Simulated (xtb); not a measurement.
xtb input (GFN2-xTB):

```bash
xtb mol.xyz --gfn 2 --ohess tight --chrg 0 --uhf 1
```
mol.xyz:
```
9

C     -1.69357473     0.33907571    -0.09317639
C     -0.55217326     0.38175245     0.56672903
C      0.69876822    -0.44084141     0.25483040
C      1.79629854     0.35769032    -0.19920644
N      2.69714012     1.05035325    -0.47508151
H     -2.51488301     0.94326562     0.24693258
H     -1.88090541    -0.44038970    -0.82701460
H      0.43121973    -1.18774055    -0.55293814
H      0.91608929    -1.03049389     1.12344747
```

End of the output:

```
optimized geometry written to: xtbopt.xyz

           -------------------------------------------------
          | TOTAL ENERGY              -13.355178898905 Eh   |
          | TOTAL ENTHALPY            -13.285674818170 Eh   |
          | TOTAL FREE ENERGY         -13.321327719534 Eh   |
          | GRADIENT NORM               0.000315582090 Eh/α |
          | HOMO-LUMO GAP               3.265726945750 eV   |
           -------------------------------------------------

------------------------------------------------------------------------
------------------------------------------------------------------------
 total:
 SCF:
 ANC optimizer:
 analytical hessian:
```
